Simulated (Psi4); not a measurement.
Psi4 was given this input:
```
memory 2 GB

molecule mol {
1 2
I    -1.793500    0.958000   -0.024600
C    -0.002200   -0.218800    0.007000
I     1.812100    0.922100   -0.035900
H    -0.005100   -0.801900    0.920300
H    -0.011300   -0.859400   -0.866900
}

set {
  basis 3-21g
  reference uks
  scf_type pk
}

energy('pbe0')
print_variables()
```

Problem. What nuclear repulsion energy does Psi4 1.11 print for this geometry?

Solution. 617.2471 Eh

Problem. What is the computed total energy (PBE0/3-21G)?

Solution. -13818.9818 Eh

The nuclear repulsion depends only on the nuclear charges and positions. The total energy is non-relativistic, though iodine is heavy, and belongs to the state on which the SCF converged, which isn't shown to be the lowest.
